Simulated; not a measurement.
Question: Excited configurations of Pu: one electron is placed in a higher orbital outside [Rn] 5f6 7s1. The ground configuration is [Rn] 5f6 7s2. All-electron calculation, scalar-relativistic Kohn-Sham, PBE, spin-unpolarised, spherical densities, finite nucleus; Fermi nuclear charge, rms radius 5.8948 fm. Program: a radial shooting solver on a logarithmic mesh with Libxc functionals. Excitation = E - E(ground); binding = E(ion) - E, where the ion is the core of charge +1; n* = 1/sqrt(2 binding) in atomic units, and the quantum defect is n - n*.

| outer orbital | excitation (eV) | binding (eV) | n* | quantum defect | eigenvalue (eV) | <r> (bohr) |
|---|---|---|---|---|---|---|
| 6d | 2.547 | 3.771 | 1.900 | 4.100 | -1.110 | 3.917 |
| 6f | 5.391 | 0.927 | 3.831 | 2.169 | -0.429 | 16.87 |
| 7d | 4.876 | 1.442 | 3.071 | 3.929 | -0.716 | 12.04 |
| 7f | 5.669 | 0.649 | 4.578 | 2.422 | -0.367 | 28.47 |

Estimate the row for 7p.

Answer: excitation (eV) 2.992; binding (eV) 3.326; n* 2.023; quantum defect 4.977; eigenvalue (eV) -1.673; <r> (bohr) 6.013. The Delta-SCF ionisation energy is 6.318 eV (NIST Atomic Spectra Database: 6.026 eV, measured). Self-interaction in the functional shifts the binding energies and quantum defects, so they are the method's values and not measured ones. Spin polarisation and multiplet splitting are left out, so open shells lie too high by an amount that depends on their filling. Spin-orbit splitting is averaged out at the scalar-relativistic level.

Beside tabulated values, note that spin-unpolarised runs miss the spin-polarisation part of the exchange energy of open shells, and scalar-relativistic runs lack spin-orbit coupling.

Run times: 7 timed runs behind this needed 0.23 to 0.34 s of wall time each (median 0.26 s), on one thread (processor not recorded).
